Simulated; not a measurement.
Question: The table gives one normalised radial function P(r) = r R(r) of Pa14+ in [Xe] 4f14 5d9 (r in bohr). Calculated with a radial shooting solver on a logarithmic mesh with Libxc functionals: non-relativistic Kohn-Sham, LDA (Slater exchange, Perdew-Wang correlation), spin-unpolarised, spherical densities, point nucleus; relativity is left out, which matters for an element this heavy.

| r | P |
|---|---|
| 0.0008291 | 0.0000 |
| 0.0009424 | 0.0000 |
| 0.00108 | 0.0000 |
| 0.001237 | 0.0000 |
| 0.001417 | 0.0000 |
| 0.001624 | 0.0000 |
| 0.00186 | 0.0001 |
| 0.002131 | 0.0001 |
| 0.002422 | 0.0001 |
| 0.002775 | 0.0002 |
| 0.003179 | 0.0003 |
| 0.003642 | 0.0005 |
| 0.004173 | 0.0007 |
| 0.004781 | 0.0011 |
| 0.005477 | 0.0015 |
| 0.006225 | 0.0022 |
| 0.007132 | 0.0032 |
| 0.008171 | 0.0047 |
| 0.009362 | 0.0069 |
| 0.01073 | 0.0099 |
| 0.01229 | 0.0142 |
| 0.01408 | 0.0203 |
| 0.016 | 0.0281 |
| 0.01833 | 0.0395 |
| 0.021 | 0.0548 |
| 0.02406 | 0.0752 |
| 0.02757 | 0.1019 |
| 0.03158 | 0.1359 |
| 0.03618 | 0.1781 |
| 0.04113 | 0.2255 |
| 0.04712 | 0.2832 |
| 0.05398 | 0.3458 |
| 0.06185 | 0.4086 |
| 0.07085 | 0.4637 |
| 0.08118 | 0.5006 |
| 0.093 | 0.5062 |
| 0.1057 | 0.4711 |
| 0.1211 | 0.3801 |
| 0.1387 | 0.2294 |
| 0.159 | 0.0251 |
| 0.1821 | -0.2123 |
| 0.2086 | -0.4474 |
| 0.239 | -0.6338 |
| 0.2717 | -0.7216 |
| 0.3113 | -0.6859 |
| 0.3566 | -0.5025 |
| 0.4086 | -0.1869 |
| 0.4681 | 0.2139 |
| 0.5363 | 0.6297 |
| 0.6144 | 0.9835 |
| 0.6983 | 1.2021 |
| 0.8 | 1.2798 |
| 0.9166 | 1.2021 |
| 1.05 | 1.0069 |
| 1.203 | 0.7522 |
| 1.378 | 0.4980 |
| 1.579 | 0.2889 |
| 1.795 | 0.1513 |
| 2.056 | 0.0649 |
| 2.356 | 0.0231 |
| 2.699 | 0.0067 |

Which n and l does it have? It may be an empty orbital.

Answer: n = 5, l = 2: the number of nodes gives n - l - 1 = 2, the rise at small r (about r^(l+1)) gives l, and the extent must fit the shell. The curve is that of 5d. 5d: eigenvalue -311.55 eV, 2 radial nodes at r = 0.161, 0.436 bohr, <r> = 0.856 bohr, 90 % of the charge inside 1.23 bohr.

Run time: the calculation behind this took 0.11 s (wall time) on one thread (processor not recorded).
